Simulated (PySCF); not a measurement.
**¹⁷O chemical shifts**

Theory: NMR shieldings at PBE0/pcSseg-1/GIAO, GFN2-xTB structure, in PySCF 2.14.0 with density-fitted response routines (relativity neglected, single conformer, no solvent, rapidly exchanging positions averaged).

Shieldings were converted by a linear fit to measured shifts: ¹⁷O: δ = 266.70 − 0.911σ (rms 10.7 ppm, 155 shifts, 12.2 ppm with the 3 outliers that the fit left out vs liquid water, solution or neat liquid). A few per cent of atoms miss by over 2 rms, more outside the fitted compound classes.

(1) Give the ¹⁷O shifts of `C[C@@H](C=O)C1CCC1`, `C=Cc1oc(N(C)C)cp1`.

(2) Order these by ¹⁷O shift, lowest first.
A. Fc1cc2occc2s1
B. O=CC/C([SiH3])=C/C(F)(F)F
C. FC(F)(F)O[C@H]1C=CC[SiH2]1

## Answers

(1) 
```
          compound           environment  δ (ppm)
C[C@@H](C=O)C1CCC1       aldehyde oxygen    596.2
 C=Cc1oc(N(C)C)cp1  aromatic ring oxygen    237.8
```

(2) C (71.0 ppm, ether oxygen), A (208.0 ppm, aromatic ring oxygen), B (585.3 ppm, aldehyde oxygen).

Timing: 5 timed runs behind this (PBE0/pcSseg-1 NMR shielding; inputs of 12 to 20 atoms) needed 17 to 73 s of wall time each (median 44 s), on one thread of various AMD EPYC and Arm Neoverse processors (where recorded). Some hosts were shared with other jobs.
